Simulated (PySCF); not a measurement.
Molecule: `[SiH3][Ge@H]([Cl])[GeH3]`, ClGe2H7Si.

Geometry (Å), atoms numbered from 1 in this order:
```xyz
11

Si   -2.096   -0.448    0.283
Ge   -0.096    0.800   -0.029
Cl   -0.243    2.047   -1.755
Ge    2.057   -0.304   -0.153
H    -1.991   -1.193    1.538
H    -3.251    0.446    0.345
H    -2.266   -1.397   -0.819
H     0.083    1.846    1.101
H     2.394   -1.097    1.080
H     2.178   -1.305   -1.269
H     3.236    0.608   -0.346
```

Frames of a GFN2-xTB Langevin trajectory at 200 K; GIAO PBE0/pcSseg-1 shieldings in PySCF, gas phase, non-relativistic; equivalent atoms averaged within each frame.

δ = σ(ref) − σ, references computed at the same level: 29Si (σ = 349.16 ppm), 1H (σ = 31.72 ppm) against TMS; 73Ge (σ = 1330.96 ppm) vs GeMe4; 35Cl (σ = 949.78 ppm) vs HCl. The references are static minima.

How do the shifts (ppm) fluctuate along the trajectory?

Results:


| time (fs) | Si1 | Ge2 | Ge4 | Cl3 | H8 | H9/H10/H11 | H5/H6/H7 |
| --- | --- | --- | --- | --- | --- | --- | --- |
| 250 | -103.1 | -72 | -316 | -114 | 5.59 | 4.26 | 3.49 |
| 425 | -81.4 | -61 | -306 | -65 | 6.89 | 4.11 | 4.43 |
| 625 | -95.8 | -67 | -308 | -98 | 5.82 | 3.96 | 3.50 |
| 800 | -98.9 | -66 | -308 | -85 | 6.61 | 3.28 | 3.96 |
| 1000 | -102.3 | -75 | -336 | -120 | 6.57 | 3.99 | 3.36 |
| mean of frames | -96.3 | -68 | -315 | -97 | 6.30 | 3.92 | 3.75 |
| standard deviation | 8.8 | 5 | 13 | 22 | 0.56 | 0.38 | 0.44 |

5 frames give an uncertainty of the mean of about the standard deviation over 2.2 at best, since frames this close in time may not be independent; classical motion lacks zero-point vibration, and the reference would need the same averaging.

Cost: 5 timed runs behind this (PBE0/pcSseg-1 NMR shielding; inputs of 11 atoms) took 23 to 27 s of wall time each (median 25 s), on one thread of Intel Xeon Platinum 8175M. The hosts were shared with other jobs.
